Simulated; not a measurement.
The tin ion Sn36+, configuration [Ne] 3s1 3p2 4s1 (not the ground configuration). All-electron calculation, Dirac Kohn-Sham, LDA (Slater exchange, Perdew-Wang correlation), spin-unpolarised, spherical densities, finite nucleus; open shells are shared between the two j in proportion to 2j + 1; Fermi nuclear charge, rms radius 4.6519 fm. Program: a radial shooting solver on a logarithmic mesh with Libxc functionals.

Unscreened Slater integrals over Kohn-Sham orbitals (hartree). Large and small components are both included.

\begin{tabular}{lr}
integral & value \\ \hline
F0(4s1/2,4s1/2) & 1.5947 \\
F0(4s1/2,3p3/2) & 1.9523 \\
G1(4s1/2,3p3/2) & 0.20707 \\
F0(4s1/2,3p1/2) & 1.9635 \\
G1(4s1/2,3p1/2) & 0.20925 \\
F0(4s1/2,3s1/2) & 1.9413 \\
G0(4s1/2,3s1/2) & 0.16098 \\
F0(3p3/2,3p3/2) & 3.0690 \\
F2(3p3/2,3p3/2) & 1.5381 \\
F0(3p3/2,3p1/2) & 3.1100 \\
G2(3p3/2,3p1/2) & 1.5461 \\
F0(3p3/2,3s1/2) & 3.0249 \\
G1(3p3/2,3s1/2) & 1.9510 \\
F0(3p1/2,3p1/2) & 3.1536 \\
F0(3p1/2,3s1/2) & 3.0631 \\
G1(3p1/2,3s1/2) & 1.9405 \\
F0(3s1/2,3s1/2) & 2.9904 \\
\end{tabular}

The run behind this took 0.06 s of wall time on one thread (processor not recorded).
